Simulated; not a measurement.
The numbers below are computed, except where a source is named.
The californium ion Cf7+, configuration [Rn] 5f5 (the NIST ground configuration). Level of theory: scalar-relativistic Kohn-Sham, PBE, spin-unpolarised, spherical densities, point nucleus (a radial shooting solver on a logarithmic mesh with Libxc functionals).

Normalised radial functions P(r) = r R(r), r in bohr:

| r | 5p |
|---|---|
| 0.001732 | 0.0172 |
| 0.002347 | 0.0275 |
| 0.003156 | 0.0432 |
| 0.004277 | 0.0682 |
| 0.005797 | 0.1057 |
| 0.007856 | 0.1600 |
| 0.01065 | 0.2333 |
| 0.01443 | 0.3219 |
| 0.01956 | 0.4076 |
| 0.02651 | 0.4493 |
| 0.03592 | 0.3809 |
| 0.04868 | 0.1410 |
| 0.06545 | -0.2369 |
| 0.08871 | -0.5750 |
| 0.1202 | -0.5145 |
| 0.1629 | 0.1024 |
| 0.2208 | 0.7920 |
| 0.2993 | 0.6701 |
| 0.4056 | -0.4066 |
| 0.5497 | -1.3818 |
| 0.745 | -1.3364 |
| 1.01 | -0.6629 |
| 1.368 | -0.1741 |
| 1.84 | -0.0234 |
| 2.493 | -0.0012 |
| 3.379 | 0.0000 |
| 4.579 | 0.0000 |
| 6.206 | 0.0000 |

5p: eigenvalue -370.74 eV, 3 radial nodes at r = 0.0548, 0.157, 0.367 bohr, <r> = 0.663 bohr, 90 % of the charge inside 0.939 bohr.

The run behind this took 0.19 s (wall time) on one thread (processor not recorded).
